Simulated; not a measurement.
Rn+, 85 electrons, occupied as [Xe] 4f14 5d10 6p6 6s(up 0.5, down 0.5) (fractional occupations, a model configuration). Method: scalar-relativistic Kohn-Sham, r2SCAN, spin-polarised, spherical densities, finite nucleus; meta-GGA in the generalised Kohn-Sham scheme; Fermi nuclear charge, rms radius 5.6915 fm; computed with a radial shooting solver on a logarithmic mesh with Libxc functionals.

Unscreened Slater integrals over Kohn-Sham orbitals (hartree). They are taken over the spin-up orbitals.

| integral | value |
|---|---|
| F0(6p,6p) | 0.38945 |
| F2(6p,6p) | 0.21200 |
| F0(6p,6s) | 0.42867 |
| G1(6p,6s) | 0.26642 |
| F0(6p,5d) | 0.47940 |
| F2(6p,5d) | 0.15194 |
| G1(6p,5d) | 0.050506 |
| G3(6p,5d) | 0.045445 |
| F0(6p,5p) | 0.49061 |
| F2(6p,5p) | 0.12296 |
| G0(6p,5p) | 0.020644 |
| G2(6p,5p) | 0.028186 |
| F0(6s,6s) | 0.48875 |
| F0(6s,5d) | 0.57983 |
| G2(6s,5d) | 0.10698 |
| F0(6s,5p) | 0.59952 |
| G1(6s,5p) | 0.048022 |
| F0(5d,5d) | 0.84075 |
| F2(5d,5d) | 0.44399 |
| F4(5d,5d) | 0.29969 |
| F0(5d,5p) | 0.91980 |
| F2(5d,5p) | 0.47513 |
| G1(5d,5p) | 0.58680 |
| G3(5d,5p) | 0.36803 |
| F0(5p,5p) | 1.0314 |
| F2(5p,5p) | 0.55788 |

The run behind this needed 0.36 s of wall time on one thread (processor not recorded).
